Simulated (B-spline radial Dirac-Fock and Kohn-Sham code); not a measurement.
## Elastic scattering of 91.1 eV electrons by atomic actinium

Calculated with a B-spline atomic structure program, using relativistic (Dirac) partial waves in the static field of the Dirac-Fock atom with Furness-McCarthy exchange, without polarisation or absorption potentials. Below a few hundred eV the neglected polarisation potential matters, most of all at small angles.

```
θ (°)  dσ/dΩ (a₀²/sr)  Sherman function
    0             216             0.000
   10            85.3             0.000
   20            7.56            -0.050
   30            2.39            -0.083
   40            3.77             0.079
   50            2.78             0.188
   60           0.989             0.338
   70           0.639            -0.067
   80            1.53            -0.212
   90            2.01            -0.189
  100            1.50            -0.156
  110            1.02            -0.023
  120            1.14             0.115
  130            1.11             0.143
  140           0.418             0.171
  150           0.308            -0.171
  160            2.27            -0.055
  170            5.48            -0.018
  180            7.10             0.000
```

The total elastic cross section is 41.9 a₀², the first transport cross section 17.8 a₀² and the second, weighted with (3/2) sin²θ, 19.3 a₀². The mean deflection is ⟨1 − cos θ⟩ = 0.424, and 20 % of the collisions scatter beyond 90°.

On this grid of angles the cross section has minima near 30°, 70°, 110°, 150°, from interference among the few low partial waves with large phase shifts.

Phase shifts modulo π (rad) for κ = −1 to −5: -0.314, 0.269, 0.534, 0.059, -1.379.
